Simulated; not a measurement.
Consider the ligand exchange at a B–C bond: `CBC(C)=S` + `BNC` → `BN(C)BC` + `CC=S`.

Isolated molecules relaxed with PBE0-D4/def2-TZVP; ΔE leaves out vibrations. CCSD(T)/CBS is the MP2 limit (def2-TZVPP, def2-QZVPP) plus CCSD(T) − MP2 in def2-TZVPP, frozen cores. Each species was taken in one conformer, which may not be the lowest. Close contacts that the SMILES don't draw, and that count in the energies: S···B 2.24 Å in `CBC(C)=S`.

`CBC(C)=S`:

```xyz
12

C     1.732    0.776   -0.103
B     0.598   -0.082   -0.779
C    -0.572   -0.677    0.018
C    -1.887   -0.299    0.550
S     0.224   -2.094    0.138
H     1.554    1.832   -0.345
H     1.770    0.686    0.985
H     2.717    0.533   -0.508
H     0.532   -0.173   -1.975
H    -2.376   -1.109    1.092
H    -2.522    0.036   -0.277
H    -1.769    0.572    1.205
```

`BNC`:

Z-matrix (Å, degrees):
```
C
N 1 1.444
H 1 1.090 2 109.0
H 1 1.094 2 111.6 3 119.5
H 1 1.094 2 111.6 3 -119.5
B 2 1.383 1 126.9 3 0.1
H 2 1.008 1 113.9 3 -179.9
H 6 1.197 2 118.8 1 180.0
H 6 1.199 2 118.9 1 -0.0
```

`BN(C)BC`:

```xyz
14

B     1.596    1.006   -0.872
N     0.534    0.215   -0.377
C     0.218   -1.060   -1.016
B    -0.232    0.662    0.749
C    -1.428   -0.132    1.365
H     2.226    0.619   -1.815
H     1.845    2.045   -0.340
H    -0.810   -1.071   -1.385
H     0.889   -1.226   -1.859
H     0.332   -1.890   -0.316
H     0.080    1.718    1.216
H    -1.292   -0.226    2.448
H    -1.619   -1.124    0.952
H    -2.341    0.465    1.249
```

`CC=S`:

Cartesian coordinates in Å:
```
C -0.250 -0.318 0.539
C 0.331 0.426 -0.604
S 0.132 0.081 -2.162
H -0.861 0.359 1.148
H 0.553 -0.672 1.196
H -0.853 -1.161 0.208
H 0.948 1.285 -0.325
```

```
             level  ΔE (kJ/mol)
CCSD(T)/def2-TZVPP        -66.7
    MP2/def2-QZVPP        -63.5
```

Question: What does CCSD(T)/CBS give? (An estimate is asked.)

Answer: the program gave: -66.1 kJ/mol. The listed levels differ from it by -0.6, 2.6 kJ/mol.

Largest T1 diagnostic among the species: 0.018.

From PBE to PBE0 (25 % exact exchange), in def2-TZVPP and without D4, ΔE moves by −10.8 kJ/mol. In def2-TZVPP, CCSD(T) changes the Hartree–Fock value by +23.2 kJ/mol (the triples alone add +5.7 kJ/mol) and MP2 changes it by +26.3 kJ/mol.

CCSD(T)/CBS has its own doubt, a few kJ/mol and more with outer-core shells, so smaller differences from it don't rank the levels.

Wall-clock times of runs on species here (7 to 14 atoms): PBE0-D4/def2-TZVPP single point (4 runs), 0.85 to 3.1 s each; PBE0-D4/def2-TZVP relaxation (4 runs), 4.7 to 31 s each; MP2/def2-QZVPP single point (4 runs), 4.6 to 29 s each; PBE0-D4/def2-TZVP vibrational analysis (2 runs), 28 s each; CCSD(T)/def2-TZVPP single point (4 runs), 10 s to 3.3 min each. They ran on 4 threads of Arm Neoverse V1 or Arm Neoverse V2. The hosts were shared with other jobs. The program was a development build.
